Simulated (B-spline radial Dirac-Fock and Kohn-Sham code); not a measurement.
## Scattering functions of Pm⁸⁺

System: the Pm⁸⁺ ion in the configuration [Kr] 4d10 4f3 5s2 5p2.

Input file task.json (cfg lists n, l and occupation; rrms is the nuclear radius in fm):

```json
{"items": [{
  "Z": 61,
  "q": 8,
  "cfg": [[1, 0, 2], [2, 0, 2], [2, 1, 6], [3, 0, 2], [3, 1, 6], [3, 2, 10], [4, 0, 2], [4, 1, 6], [4, 2, 10], [4, 3, 3], [5, 0, 2], [5, 1, 2]],
  "A": 145,
  "rrms": 4.962,
  "do": ["scatter"],
  "s": [0.0, 0.08, 0.09, 0.11, 0.13, 0.16, 0.18, 0.22, 0.26, 0.31, 0.36, 0.43, 0.51, 0.61, 0.72, 0.86, 1.02, 1.21, 1.43, 1.7, 2.01, 2.39, 2.83],
  "pz": [0, 0.1, 0.14, 0.21, 0.3, 0.42, 0.61, 0.87, 1.3, 1.8, 2.6, 3.7, 5.3, 7.6, 11.0, 16.0, 23.0, 32.0, 47.0, 67.0, 96.0],
  "hv_scatter": [2000, 8047.8, 10000, 20000, 30000, 100000, 200000, 1000000]
}]}
```

Command: `python xray_run.py task.json out`

Level of theory: Dirac-Fock orbitals of the configuration average with a finite nucleus; a B-spline atomic structure program. f₀ is the Fourier transform of the spherical electron density, S the Waller-Hartree incoherent function, and s = sin θ/λ. The electron scattering factor follows from the Mott-Bethe formula f_e = 0.023934 Å⁻¹·(Z − f₀)/s².

```
s (Å⁻¹)      f₀       S  f_e (Å)
      0  53.000   0.000        –
   0.08  52.044   0.992   33.493
   0.09  51.798   1.239   27.192
   0.11  51.230   1.798   19.326
   0.13  50.569   2.427   14.772
   0.16  49.428   3.465   10.819
   0.18  48.583   4.197    9.172
   0.22  46.741   5.696    7.051
   0.26  44.769   7.178    5.747
   0.31  42.234   8.941    4.674
   0.36  39.730  10.583    3.928
   0.43  36.409  12.705    3.183
   0.51  32.980  14.937    2.578
   0.61  29.269  17.507    2.041
   0.72  25.864  20.100    1.622
   0.86  22.436  23.122    1.248
   1.02  19.563  26.262    0.953
   1.21  17.177  29.512    0.716
   1.43  15.141  32.537    0.537
    1.7  12.994  35.345    0.398
   2.01  10.715  37.807    0.298
   2.39   8.394  40.194    0.220
   2.83   6.584  42.384    0.163
```

f₀ starts at the number of electrons, 53, and has fallen to half at s ≈ 0.70 Å⁻¹. The sum of ⟨r²⟩ over the electrons is 20.75 bohr². For an ion f_e diverges as s goes to zero, because of the net charge.

Values without a named source are computed, but for edge energies of neutral atoms, which are taken from tables.
